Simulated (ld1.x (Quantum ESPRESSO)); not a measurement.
americium (Am): excitation energies, all-electron against TM

```json
{"Element": "Am (Z = 95)", "Generator": "ld1.x (Quantum ESPRESSO) 7.5", "Type": "norm-conserving Troullier–Martins (Kleinman–Bylander form)", "Functional": "PW91", "Relativity": "scalar-relativistic", "Frozen core": "[Xe] 4f14 5d10", "Valence charge": "17", "Reference configuration": "5f6 6s2 6p6 6d1 7s2 7p0", "Partial waves": "6s (bound): rc 1.30 bohr; 6d (bound): rc 2.80 bohr; 5f (bound): rc 1.45 bohr; 6p (bound): rc 1.65 bohr", "Local potential": "the p channel", "Core correction": "Bessel-smoothed model core inside 1.20 bohr"}
```

Occupied shells without a wave of their own: 7s. They enter only through the test configuration that unscreens the potential, and ld1.x also counts them in the model core charge.

Energies are relative to the spin-unpolarised reference configuration 5f6 6s2 6p6 6d1 7s2 7p0; without spin polarisation the order of configurations can differ from experiment.

ld1.x takes every shell without a wave as core, so the model core holds the 7s electrons as well and exchange and correlation see them twice. This cancels in the reference configuration, but the file is broken for other ones, and its errors say nothing about a proper core correction.

```tsv
valence configuration	charge	ΔE all-electron (eV)	error AE − PS (meV)
5f7 6s2 6p6 6d0 7s2 7p0	0	-2.640	-125
5f7 6s2 6p6 6d0 7s1 7p0	+1	3.793	-389
5f7 6s2 6p6 6d0 7s0 7p0	+2	15.713	-958
5f7 6s1 6p6 6d0 7s2 7p0	+1	53.456	-253
5f5 6s2 6p6 6d0 7s0 7p0	+4	75.580	-1459
5f7 6s2 6p6 6d0 7s1.5 7p0	+0.5	-0.066	-217
5f6 6s2 6p6 6d1 7s1 7p0	+1	7.082	-211
```

Levels in the configuration 5f7 6s1 6p6 6d0 7s2 7p0:

```tsv
level	all-electron (eV)	pseudo (eV)
5f	-13.441	-13.380
6s	-61.780	-61.852
6p	-33.076	-33.201
7s	-10.467	-10.704
```

The run behind this took 2.5 s (wall time) on one thread (processor not recorded).
